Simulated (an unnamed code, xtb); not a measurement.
One start, two levels: SbI3 (intended: SMILES [I][Sb]([I])[I]), all coordinates scaled by 0.88.

```xyz
4

Sb     0.2777     0.5922     0.6121
I      1.2578    -1.6186     0.5512
I     -2.0386    -0.0972     0.5651
I      0.5031     1.1236    -1.7285
```
Charge 0, spin multiplicity 1.

With GFN2-xTB in xtb 6.7.1 the first stationary point (minimum) lies 67.3 kcal/mol below the start; the intended bonds are there; point group C3v.

### Question
What does PBE0/def2-TZVP with def2 ECPs, restricted in the unnamed code give from the same start?

### Answer
The same connectivity: the first stationary point (minimum) lies 49.6 kcal/mol below the start; the intended bonds are there; point group C3v.
Distances (Å): Sb1–I2 2.719, Sb1–I3 2.719, Sb1–I4 2.719; angles (°): I2–Sb1–I3 99.8, I2–Sb1–I4 99.8, I3–Sb1–I4 99.8.  Bonds are judged by distance (1.2 times the sum of covalent radii, 1.32 for bridging hydrogen, 1.5 where pieces are held stiffly; atoms across a flat four-ring of two O, N, S or halogen bridges, and doubly bridged s-block atoms, are not joined).
